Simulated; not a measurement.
All-electron atom: Fl I in [Rn] 5f14 6d10 7p2 7d2 (a chosen configuration; the ground configuration is not known).

Calculated with a radial shooting solver on a logarithmic mesh with Libxc functionals: scalar-relativistic Kohn-Sham, BP86, spin-polarised, spherical densities, finite nucleus; open shells are filled with parallel spins first (spin-orbit coupling, left out, can overturn this in heavy ions); Fermi nuclear charge, rms radius 6.1 fm (estimated from 0.836 A^(1/3) + 0.57 fm).

Energy parts (hartree):
total: -49233.3663
kinetic: 66229.8233
electron-nucleus: -132115.9437
Hartree: 17362.6677
exchange-correlation: -709.9136

Orbitals (lengths in bohr, moments of r in powers of bohr):
orbital  occ.  eigenvalue (hartree)       <r>
1s up       1             -7418.037  0.009468
1s down     1             -7418.037  0.009468
2s up       1             -1524.211   0.03979
2s down     1             -1524.210   0.03979
2p up       3             -1129.890   0.04059
2p down     3             -1129.890   0.04059
3s up       1             -410.6607    0.1042
3s down     1             -410.6602    0.1042
3p up       3             -305.7516    0.1145
3p down     3             -305.7511    0.1145
3d up       5             -244.4252    0.1059
3d down     5             -244.4248    0.1059
4s up       1             -118.6866    0.2221
4s down     1             -118.6859    0.2221
4p up       3             -84.77605    0.2510
4p down     3             -84.77538    0.2510
4d up       5             -61.46570    0.2595
4d down     5             -61.46499    0.2595
4f up       7             -40.15984    0.2458
4f down     7             -40.15917    0.2458
5s up       1             -31.66122    0.4370
5s down     1             -31.65993    0.4370
5p up       3             -20.32589    0.5082
5p down     3             -20.32472    0.5082
5d up       5             -11.77845    0.5718
5d down     5             -11.77702    0.5718
5f up       7              -4.00118    0.6723
5f down     7              -3.99914    0.6722
6s up       1              -6.35234    0.8825
6s down     1              -6.34888    0.8825
6p up       3              -3.23076     1.103
6p down     3              -3.22690     1.102
6d up       5              -0.99223     1.510
6d down     5              -0.97866     1.494
7p up       2              -0.34914     2.975
7p down     0              -0.28901     2.975
7d up       2              -0.05298     5.829

The highest occupied level is 7d up at -1.442 eV. The configuration is held as typed, so some empty levels lie below it. Summed over all electrons, <r^2> = 149.8 bohr^2, which gives a Langevin (diamagnetic) susceptibility term of -119 x 10^-6 cm^3/mol. Spin moment in Bohr magnetons: 4. The spin density at the nucleus is -0.724 e/bohr^3 (1s -3.266, 2s 1.496, 3s 1.267, 4s 0.464, 5s 1.068, 6s -1.753). The density falls to 0.001 e/bohr^3 at r = 5.69 bohr.

The calculation behind this took 0.49 s of wall time on one thread of Arm Neoverse N1. The host was shared, so the time is rough.
